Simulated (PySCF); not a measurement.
The multiplicity was assumed; other spin states weren't computed. def2 core potentials replace the inner electrons of In. The geometry has D3h symmetry (within 0.05 Å) and had no frequency check at the DFT level, so a distortion to lower symmetry isn't ruled out.

Delta-SCF ions had no search for a lower state. 

## In3P3 cluster started as a six-membered ring (charge 0, multiplicity 1)

Computed with CAM-B3LYP-D3(BJ)/def2-SVP // PBE0-D3(BJ)/def2-SVP run with PySCF.

```yaml
HOMO: -6.88 eV
dipole_moment: 0.00 D
LUMO: -3.12 eV
HOMO–LUMO gap: 3.76 eV
S1 excitation (TDA): 0.99 eV
S1 oscillator strength: 0.000
T1 excitation (TDA): 0.87 eV
S1–T1 gap (TDA): 0.12 eV
vertical ionisation energy (Delta-SCF): 7.33 eV
vertical electron affinity (Delta-SCF): 2.50 eV
total_energy: -1594.1315 Ha
cost: about 6 core-minutes (a rough figure)
```

Bonded distances (Å): In1–P2 2.428, In1–In3 3.112, In1–In5 3.112, In1–P6 2.428, P2–In3 2.428, In3–P4 2.428, In3–In5 3.112, P4–In5 2.428, In5–P6 2.428. Bond angles (°): P2–In1–In3 50.1, P2–In1–In5 110.1, P2–In1–P6 160.3, In3–In1–In5 60.0, In3–In1–P6 110.1, In5–In1–P6 50.1, In1–P2–In3 79.7, In1–In3–P2 50.1, In1–In3–P4 110.1, In1–In3–In5 60.0, P2–In3–P4 160.3, P2–In3–In5 110.1, P4–In3–In5 50.1, In3–P4–In5 79.7, In1–In5–In3 60.0, In1–In5–P4 110.1, In1–In5–P6 50.1, In3–In5–P4 50.1, In3–In5–P6 110.1, P4–In5–P6 160.3, In1–P6–In5 79.7.
